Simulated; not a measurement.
Reactions of C$_{2}$H$_{7}$OSb, SMILES `[CH3][Sb]([CH3])[OH]`.

Gas-phase electronic energies from the program, PBE0-D4/def2-TZVP geometries. CCSD(T)/CBS is the MP2 limit (def2-TZVPP, def2-QZVPP) plus CCSD(T) − MP2 in def2-TZVPP, frozen cores. This one scheme is used for every species. Elements past krypton have def2 core potentials. For Ga, Mo, Sb outer-core shells are correlated without core-valence functions, which leaves a few kJ/mol of doubt a bond. Scalar relativity is left out up to krypton. Each species was taken in one conformer, which may not be the lowest.

(1) Order these by ΔE at CCSD(T)/CBS, lowest first. (Best estimate.)
A. `[CH3][Sb]([CH3])[OH]` + `CN[SiH](O)O` → `CN(C)[SiH](O)O` + `[CH3][SbH][OH]`
B. `[CH3][Sb]([CH3])[OH]` + `C=C=CC` → `CC=C=CC` + `[CH3][SbH][OH]`
C. `[CH3][Sb]([CH3])[OH]` + `[NH2][Mo](=[O])(=[O])[F]` → `[CH3][Sb]([NH2])[OH]` + `[CH3][Mo](=[O])(=[O])[F]`
D. `[CH3][Sb]([CH3])[OH]` + `C=[C](F)[GaH2]` → `[CH3][Sb]([OH])[GaH2]` + `C=C(C)F`
E. `[CH3][Sb]([CH3])[OH]` + `NC1N[SiH2]1` → `[CH3][Sb]([NH2])[OH]` + `CC1N[SiH2]1`
F. `[CH3][Sb]([CH3])[OH]` + `COB(O)F` → `COB(F)OC` + `[CH3][SbH][OH]`
G. `[CH3][Sb]([CH3])[OH]` + `FC(F)[SiH2][SiH3]` → `[CH3][Sb]([CH3])[SiH3]` + `O[SiH2]C(F)F`
H. `[CH3][Sb]([CH3])[OH]` + `C1=CC1` → `[CH3][SbH][CH3]` + `OC1C=C1`

Largest T1 diagnostic: 0.025, for `[CH3][Mo](=[O])(=[O])[F]`.

## Answers

(1) G (-1.05 eV), E (-0.47 eV), D (-0.38 eV), B (+0.33 eV), C (+0.58 eV), A (+0.70 eV), H (+0.87 eV), F (+0.97 eV).

Wall-clock times of runs on species here (7 to 15 atoms): PBE0-D4/def2-TZVPP single point (22 runs), 0.3 to 6.5 s each on 2 to 4 threads, plus one NVIDIA H100 GPU for one of the runs; CCSD(T)/def2-TZVPP single point (22 runs), 1.8 s to 9.3 min each on 2 to 4 threads, plus one NVIDIA H100 GPU for one of the runs. They ran on various AMD EPYC, Arm Neoverse and Intel Xeon processors (where recorded). Some hosts and some GPUs were shared with other jobs. The program was a development build.
